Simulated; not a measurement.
Reaction (redistribution): `Cl[SiH2][SiH2][GeH3]` + `BOC[SiH3]` → `[SiH3]C[SiH2]Cl` + `BO[SiH2][GeH3]`

Isolated molecules relaxed with PBE0-D4/def2-TZVP; ΔE leaves out vibrations. CCSD(T)/CBS is the MP2 limit (def2-TZVPP, def2-QZVPP) plus CCSD(T) − MP2 in def2-TZVPP, frozen cores. DFT in def2-TZVPP. B3LYP here is the variant with VWN-RPA as its local correlation; programs differ in this. For Ge outer-core shells are correlated without core-valence functions, which leaves a few kJ/mol of doubt a bond. Scalar relativity is left out up to krypton. One conformer a species, not always the lowest.

`Cl[SiH2][SiH2][GeH3]`:

Cartesian coordinates in Å:
```
Cl -1.363 1.340 -2.115
Si -0.125 1.867 -0.547
Si -0.170 0.136 1.020
Ge 0.341 -1.922 -0.063
H 1.241 2.057 -1.099
H -0.610 3.161 -0.005
H 0.830 0.420 2.087
H -1.522 0.071 1.639
H -0.741 -2.257 -1.099
H 1.696 -1.810 -0.780
H 0.421 -3.064 0.963
```

`BOC[SiH3]`:

```xyz
11

B    -1.090   -1.414   -1.086
O    -1.091   -0.280   -0.372
C    -0.203   -0.070    0.722
Si    1.020    1.318    0.318
H    -1.864   -1.479   -1.995
H    -0.335   -2.308   -0.801
H    -0.803    0.204    1.595
H     0.334   -0.994    0.965
H     1.836    0.927   -0.861
H     0.289    2.576    0.021
H     1.907    1.521    1.494
```

`[SiH3]C[SiH2]Cl`:

```xyz
11

Si   -0.892    0.503   -1.285
C     0.237   -0.629   -0.303
Si    0.649   -0.012    1.398
Cl    1.896   -1.343    2.359
H    -1.166   -0.073   -2.628
H    -2.184    0.685   -0.571
H    -0.257    1.837   -1.458
H    -0.239   -1.611   -0.214
H     1.169   -0.768   -0.861
H     1.359    1.288    1.335
H    -0.573    0.122    2.227
```

`BO[SiH2][GeH3]`:

Cartesian coordinates in Å:
```
B -1.998 -0.715 -0.174
O -1.078 -0.564 -1.143
Si 0.495 -0.021 -1.126
Ge 1.227 0.600 1.057
H -3.077 -1.137 -0.477
H -1.728 -0.428 0.966
H 1.342 -1.114 -1.667
H 0.567 1.141 -2.049
H 1.179 -0.588 2.030
H 0.383 1.747 1.633
H 2.686 1.079 0.950
```

CCSD(T)/CBS gives -190.4 kJ/mol.

(1) Another level gave -159.5 kJ/mol. Which?
A. PBE0/def2-TZVPP
B. SCS-MP2/def2-TZVPP
C. PBE-D4/def2-TZVPP
D. B3LYP-D4/def2-TZVPP

Largest T1 diagnostic among the species: 0.014.

## Answers

(1) C. PBE-D4 -159.5, SCS-MP2/def2-TZVPP -198.9, B3LYP-D4 -179.6, PBE0 -171.4 kJ/mol.

From PBE to PBE0 (25 % exact exchange), in def2-TZVPP and without D4, ΔE moves by −12.2 kJ/mol.

CCSD(T)/CBS has its own doubt, a few kJ/mol and more with outer-core shells, so smaller differences from it don't rank the levels.

Wall-clock times of runs on species here (11 atoms): PBE-D4/def2-TZVPP single point (4 runs), 2.7 to 4.1 s each; PBE0-D4/def2-TZVPP single point (4 runs), 3.5 to 5.5 s each; B3LYP-D4/def2-TZVPP single point (4 runs), 5.5 to 8 s each; PBE0-D4/def2-TZVP relaxation (4 runs), 28 to 62 s each; PBE0-D4/def2-TZVP vibrational analysis (2 runs), 2.8 to 3.5 min each; CCSD(T)/def2-TZVPP single point (4 runs), 2.6 to 7.7 min each. They ran on 2 to 4 threads of Arm Neoverse V1 or Arm Neoverse V2 (where recorded). Some hosts were shared, and the program was a development build.
